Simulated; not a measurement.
Program: an electronic-structure code.

Input file:

```yaml
crystal:
  periodic: [false, false, false]
  atoms:
    - { symbol: B, position_ang: [0.043091, 0.345628, -0.011771] }
    - { symbol: H, position_ang: [0.477465, 0.903214, 0.941773] }
    - { symbol: F, position_ang: [0.818576, 0.057312, -1.049659] }
    - { symbol: F, position_ang: [-1.268287, 0.191834, -0.17159] }
    - { symbol: S, position_ang: [0.339158, -2.268763, 1.15806] }
    - { symbol: H, position_ang: [-0.003349, -2.785418, -0.045068] }
    - { symbol: H, position_ang: [-0.942655, -2.281007, 1.591554] }
basis:
  gaussian: { orbitals: def2-mTZVP }
hamiltonian:
  xc: r2scan
neb:
  order_check: false
  images: 7
  f_tol: 0.05
  max_iterations: 8
  final_atoms:
    - { symbol: B, position_ang: [0.15453025, -0.72974671, -0.52721289] }
    - { symbol: H, position_ang: [-0.48705113, 0.53673812, 2.27217608] }
    - { symbol: F, position_ang: [1.07620096, 0.21825099, -0.54291574] }
    - { symbol: F, position_ang: [-1.11032871, -0.37917398, -0.7120582] }
    - { symbol: S, position_ang: [0.65463397, -2.44543588, -0.2690488] }
    - { symbol: H, position_ang: [-0.60465751, -2.93529402, -0.34739035] }
    - { symbol: H, position_ang: [-0.21932883, -0.10253851, 2.53974889] }
  initial_path: idpp
  relax_end_points: true
```

Run as:

```bash
$ dft run input.yaml --threads 2 --pin off --max-ram 3072MiB --backend cpu --events-out ev --progress --plain --runs-dir out
```

Q: What happens when this is run?

A: The input was rejected before any iteration.

```
Error: invalid value for `basis.gaussian`: such a run doesn't read neb.relax_end_points; remove what it names
```

Cost: the r2SCAN/def2-mTZVP path search behind this (7 atoms in its input) lasted 0.03 s of wall time on 2 threads of Intel Xeon Platinum 8259CL (Skylake/Cascade Lake). The host was shared, and the program was a development build.
